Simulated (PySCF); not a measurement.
MoO2(CH2SiH3)2, C2H10MoO2Si2 (singlet state).
Bonds: Mo1–O2, Mo1–O3, Mo1–C4, Mo1–C11, C4–Si5, C11–Si12. Hydrogens: H6, H7 on C4; H8, H9, H10 on Si5; H13, H14 on C11; H15, H16, H17 on Si12.

Computed, not measured: PBE0-D3(BJ)/def2-SVP geometry optimisation, gas phase, def2 core potentials past Kr (PySCF 2.14.0).

Q: List the bond lengths, angles and torsions at this level.

A: 
| bond | length (pm) |
| --- | --- |
| Mo1–O2, Mo1–O3 | 167.3 |
| Mo1–C4, Mo1–C11 | 208.6 |
| C4–Si5, C11–Si12 | 189.0 |
| C4–H6 and 3 like bonds | 110.7 |
| Si5–H8 and 5 like bonds | 149.3 |

Bonds in one row agree within 1 pm and their mean is given. A selection of angles:
| angle | degrees |
| --- | --- |
| O2–Mo1–O3 | 110.3 |
| O2–Mo1–C4 | 109.1 |
| O3–Mo1–C4 | 108.0 |
| C4–Mo1–C11 | 112.1 |
| Mo1–C4–Si5 | 117.3 |
| Mo1–C4–H6 | 105.6 |
| Mo1–C4–H7 | 106.9 |
| Si5–C4–H6 | 108.5 |
| Si5–C4–H7 | 109.3 |
| H6–C4–H7 | 109.0 |
| C4–Si5–H8 | 109.9 |
| H8–Si5–H9 | 109.6 |

Dihedral angles: O2–Mo1–C4–Si5 63° (synclinal); O2–Mo1–C11–Si12 -54° (synclinal). The mirror-image conformer, all signs reversed, is as good.

Mo1 (molybdenum bonded to 2 C and 2 O) is tetrahedral (angles from 108.0° to 112.1°). Si5 (silicon bonded to C and 3 H) is tetrahedral (angles from 108.9° to 109.9°).

Point group: near C2, missed by 0.13 Å at most; the miss may be what the optimiser left on a soft mode. No frequency check.

Cost: the PBE0-D3(BJ)/def2-SVP geometry optimisation behind this (17 atoms in its input) needed 3.7 min (wall time) on one thread of Arm Neoverse V1, with a peak memory of 0.73 GiB. The host was shared with other jobs, which can slow a run.
